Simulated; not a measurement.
Compare A (`C[SiH2]C(=N)N`) with its isomer B (`C=NCN[SiH3]`).

Isolated molecules relaxed with PBE0-D4/def2-TZVP; ΔE leaves out vibrations. CCSD(T)/CBS adds triple-zeta CCSD(T) − MP2 to the extrapolated MP2 energy (def2 sets, frozen cores). Functionals use def2-TZVPP. B3LYP here is the variant with VWN-RPA as its local correlation; programs differ in this. Each species was taken in one conformer, which may not be the lowest.

A:

```xyz
13

C     0.7923    1.9264    0.1906
Si    0.9302    0.1565   -0.3594
C    -0.5941   -0.8187    0.2230
N    -1.0863   -0.4386    1.3390
N    -1.0046   -1.8851   -0.5295
H     1.7093    2.4809   -0.0191
H    -0.0395    2.4231   -0.3126
H     0.5979    1.9471    1.2646
H     2.1386   -0.5063    0.2008
H     1.0120    0.0368   -1.8472
H    -1.8814   -1.0137    1.6312
H    -0.7087   -1.9542   -1.4871
H    -1.8657   -2.3541   -0.2944
```

B:

```xyz
13

C     0.137    2.061    0.818
N    -0.182    0.925    1.253
C    -1.010    0.089    0.400
N    -0.412   -1.191    0.137
Si    0.848   -1.394   -1.023
H     0.762    2.714    1.426
H    -0.184    2.441   -0.163
H    -1.221    0.581   -0.563
H    -1.964   -0.050    0.918
H    -0.381   -1.779    0.957
H     2.160   -0.769   -0.679
H     0.384   -0.774   -2.293
H     1.064   -2.853   -1.190
```

**Question.** Which isomer does CCSD(T)/CBS put lower? Give the gap. (Estimate.)

**Answer.** The calculation gave: A, by 58.7 kJ/mol.

**Question.** Give E(B) − E(A) in kJ/mol with CCSD/def2-TZVPP, CCSD(T)/def2-TZVPP, B3LYP, B2PLYP, HF/def2-TZVPP, ωB97M-V, B3LYP-D4. (Best estimate.)

**Answer.** The program gave: CCSD/def2-TZVPP 52.1, CCSD(T)/def2-TZVPP 54.8, B3LYP 63.7, B2PLYP 61.4, HF/def2-TZVPP 42.1, ωB97M-V 65.3, B3LYP-D4 63.7. None reverses the order clearly.

Largest T1 diagnostic: 0.013.

From PBE to PBE0 (25 % exact exchange), in def2-TZVPP and without D4, E(B) − E(A) moves by −4.7 kJ/mol. In def2-TZVPP, CCSD(T) changes the Hartree–Fock value by +12.6 kJ/mol (the triples alone add +2.7 kJ/mol) and MP2 changes it by +17.5 kJ/mol.

Wall times of runs on species here (13 atoms): PBE0-D4/def2-TZVPP single point (2 runs), 3.1 to 3.4 s each; B3LYP-D4/def2-TZVPP single point (2 runs), 5.5 to 6 s each; wB97M-V/def2-TZVPP single point (2 runs), 13 s each; PBE0-D4/def2-TZVP relaxation (2 runs), 44 to 51 s each; CCSD(T)/def2-TZVPP single point (2 runs), 3.7 to 3.9 min each. They ran on 4 threads of Arm Neoverse V1. The hosts were shared, and the program was a development build.
